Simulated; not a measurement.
Reaction (substitution at a C–C bond): `FC#C[CH2][GeH3]` + H₂Te → `FC#C[TeH]` + `[CH3][GeH3]`

Program: an electronic-structure code. Geometries: PBE0-D4/def2-TZVP. ΔE: electronic, gas phase. CBS: MP2 limit from def2 TZ/QZ plus the TZ coupled-cluster correction, frozen cores. DFT in def2-TZVPP. B3LYP here is the variant with VWN-RPA as its local correlation; programs differ in this. def2 core potentials past Kr. For Ge, Te outer-core shells are correlated without core-valence functions, which leaves a few kJ/mol of doubt a bond. Scalar relativity is left out up to krypton.

`FC#C[CH2][GeH3]`:

Cartesian coordinates in Å:
```
F 3.196 1.412 0.886
C 2.179 0.898 0.313
C 1.235 0.416 -0.241
C 0.063 -0.167 -0.857
Ge -1.385 -0.424 0.462
H 0.297 -1.138 -1.300
H -0.316 0.474 -1.658
H -0.894 -1.364 1.573
H -2.606 -1.043 -0.240
H -1.768 0.937 1.063
```

H₂Te:

Cartesian coordinates in Å:
```
Te -0.568 -0.448 0.286
H -0.120 1.134 0.481
H 0.688 -0.686 -0.767
```

`FC#C[TeH]`:

Cartesian coordinates in Å:
```
F -0.322 0.269 2.568
C -0.301 0.148 1.303
C -0.265 0.032 0.109
Te -0.378 -0.149 -1.898
H 1.265 -0.300 -2.081
```

`[CH3][GeH3]`:

Z-matrix (Å, degrees):
```
C
Ge 1 1.953
H 1 1.091 2 110.3
H 1 1.090 2 110.3 3 120.0
H 1 1.090 2 110.3 3 -120.0
H 2 1.539 1 110.4 3 -59.8
H 2 1.539 1 110.4 3 60.2
H 2 1.539 1 110.4 3 -179.8
```

```json
{"level": "PBE-D4", "ΔE (kcal/mol)": "0.5", "difference from CCSD(T)/CBS": "1.2"}
{"level": "r2SCAN-D4", "ΔE (kcal/mol)": "0.3", "difference from CCSD(T)/CBS": "1.0"}
{"level": "PBE0-D4", "ΔE (kcal/mol)": "1.1", "difference from CCSD(T)/CBS": "1.8"}
{"level": "B3LYP-D4", "ΔE (kcal/mol)": "0.5", "difference from CCSD(T)/CBS": "1.2"}
{"level": "ωB97X-V", "ΔE (kcal/mol)": "0.4", "difference from CCSD(T)/CBS": "1.1"}
{"level": "ωB97M-V", "ΔE (kcal/mol)": "0.3", "difference from CCSD(T)/CBS": "1.0"}
{"level": "B2PLYP", "ΔE (kcal/mol)": "-0.5", "difference from CCSD(T)/CBS": "0.2"}
{"level": "PBE", "ΔE (kcal/mol)": "0.3", "difference from CCSD(T)/CBS": "1.0"}
{"level": "r2SCAN", "ΔE (kcal/mol)": "0.2", "difference from CCSD(T)/CBS": "0.9"}
{"level": "PBE0", "ΔE (kcal/mol)": "0.9", "difference from CCSD(T)/CBS": "1.6"}
{"level": "B3LYP", "ΔE (kcal/mol)": "0.3", "difference from CCSD(T)/CBS": "1.0"}
{"level": "HF/def2-TZVPP", "ΔE (kcal/mol)": "1.1", "difference from CCSD(T)/CBS": "1.8"}
{"level": "MP2/def2-TZVPP", "ΔE (kcal/mol)": "-1.4", "difference from CCSD(T)/CBS": "-0.7"}
{"level": "SCS-MP2/def2-TZVPP", "ΔE (kcal/mol)": "-1.5", "difference from CCSD(T)/CBS": "-0.8"}
{"level": "CCSD/def2-TZVPP", "ΔE (kcal/mol)": "-0.1", "difference from CCSD(T)/CBS": "0.6"}
{"level": "CCSD(T)/def2-TZVPP", "ΔE (kcal/mol)": "-0.6", "difference from CCSD(T)/CBS": "0.1"}
{"level": "HF/def2-QZVPP", "ΔE (kcal/mol)": "0.9", "difference from CCSD(T)/CBS": "1.6"}
{"level": "MP2/def2-QZVPP", "ΔE (kcal/mol)": "-1.6", "difference from CCSD(T)/CBS": "-0.9"}
{"level": "SCS-MP2/def2-QZVPP", "ΔE (kcal/mol)": "-1.7", "difference from CCSD(T)/CBS": "-1.0"}
{"level": "HF/CBS(def2)", "ΔE (kcal/mol)": "0.8", "difference from CCSD(T)/CBS": "1.5"}
{"level": "MP2/CBS(def2)", "ΔE (kcal/mol)": "-1.6", "difference from CCSD(T)/CBS": "-0.9"}
{"level": "CCSD/CBS(def2)", "ΔE (kcal/mol)": "-0.2", "difference from CCSD(T)/CBS": "0.5"}
{"level": "CCSD(T)/CBS", "ΔE (kcal/mol)": "-0.7", "difference from CCSD(T)/CBS": "0"}
```

Largest T1 diagnostic among the species: 0.013.

In def2-TZVPP, CCSD(T) changes the Hartree–Fock value by −1.7 kcal/mol (the triples alone add −0.5 kcal/mol) and MP2 changes it by −2.5 kcal/mol.

CCSD(T)/CBS has its own doubt, a few kJ/mol and more with outer-core shells, so smaller differences from it don't rank the levels.

Wall-clock times of runs on species here (3 to 10 atoms): PBE-D4/def2-TZVPP single point (4 runs), 0.3 to 2.6 s each on 2 to 4 threads; CCSD(T)/def2-QZVPP single point, 3 s on 2 threads; r2SCAN-D4/def2-TZVPP single point (4 runs), 0.6 to 5.5 s each on 2 to 4 threads; wB97M-V/def2-TZVPP single point (4 runs), 0.95 to 13 s each on 2 to 4 threads; MP2/def2-QZVPP single point (3 runs), 11 to 26 s each on 2 to 4 threads; PBE0-D4/def2-TZVP vibrational analysis (3 runs), 1.5 to 84 s each on 2 threads. The processor was Arm Neoverse V1 (where recorded). Some hosts were shared, and the program was a development build.
